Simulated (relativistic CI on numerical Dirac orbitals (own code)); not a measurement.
Computed by Dirac-Coulomb-Breit CI, orbitals from a KLI potential per configuration, model QED (radiative potential, 1s self-energy scaled to tabulated hydrogen-like ionisation energies), unscaled Slater integrals (own radial code, finite nucleus).

CI space (outside the closed core [Ne]): 3s²3p⁶3d⁸, 3s²3p⁵3d⁹, 3s²3p⁴3d¹⁰, 3s3p⁶3d⁹, 3p⁶3d¹⁰, 3s3p⁵3d¹⁰, 3s²3p⁶3d⁷4s, 3s²3p⁶3d⁷4p, 3s²3p⁴3d⁹4s, 3s²3p⁶3d⁷4d, 3s²3p⁵3d⁸4s, 3s²3p⁶3d⁷4f, 3s²3p⁴3d⁹4p, 3s²3p⁶3d⁶4s², 3s²3p⁵3d⁸4p, 3s²3p⁴3d⁹4d, 3s²3p⁶3d⁶4s4p, 3s3p⁵3d⁹4s, 3s²3p⁵3d⁸4d, 3s²3p⁶3d⁶4s4d, 3s²3p⁶3d⁷5s, 3s²3p⁶3d⁶4p², 3s3p⁵3d⁹4p, 3s²3p⁵3d⁸4f, 3s²3p⁵3d⁷4s², 3s3p⁶3d⁸4s, 3s²3p⁶3d⁷5p, 3s²3p⁶3d⁶4p4d, 3s3p⁵3d⁹4d, 3s²3p⁶3d⁷5d, 3s²3p⁵3d⁷4s4p, 3s²3p⁶3d⁷5f, 3s²3p⁶3d⁷5g, 3p⁶3d⁹4s, 3s3p⁶3d⁸4p, 3s²3p⁴3d⁸4s². Levels of other configurations are missing.

At this charge energies of transitions that change n are usually good to better than 1 %, and those within a shell (Δn = 0) to a few per cent.

Outline of the computed level scheme of Db LXXX. Lowest level of each configuration: 3s²3p⁶3d⁸ ³F4 at 0.00 eV; 3s²3p⁵3d⁹ ³F°4 at 939.31 eV; 3s²3p⁴3d¹⁰ ³P2 at 1928.92 eV; 3s3p⁶3d⁹ ³D3 at 3293.56 eV; 3s²3p⁶3d⁷4s ⁵F5 at 3674.45 eV; 3s²3p⁶3d⁷4p ³F°4 at 3853.04 eV.

Some strong electric-dipole decays among the lowest 45 levels: 3s²3p⁴3d¹⁰ ¹D2 → 3s²3p⁵3d⁹ ³F°3 (1.1e+14 s⁻¹); 3s²3p⁵3d⁹ ³D°1 → 3s²3p⁶3d⁸ ³F2 (9.6e+13 s⁻¹); 3s3p⁶3d⁹ ³D3 → 3s²3p⁵3d⁹ ³F°4 (8.1e+13 s⁻¹); 3s²3p⁵3d⁹ ³F°3 → 3s²3p⁶3d⁸ ¹G4 (7.7e+13 s⁻¹); 3s3p⁶3d⁹ ³D2 → 3s²3p⁵3d⁹ ³F°3 (6.0e+13 s⁻¹); 3s²3p⁵3d⁹ ³F°2 → 3s²3p⁶3d⁸ ³F2 (5.4e+13 s⁻¹); 3s3p⁶3d⁹ ¹D2 → 3s²3p⁵3d⁹ ¹D°2 (4.6e+13 s⁻¹); 3s²3p⁵3d⁹ ³P°2 → 3s²3p⁶3d⁸ ³P2 (4.2e+13 s⁻¹).

LS names give the leading component of a level, which can be under half, so a name can repeat, a term be missing and a line seem to break the LS rules.

Run time: the calculation behind this took 8.4 s of wall time on one thread (processor not recorded).
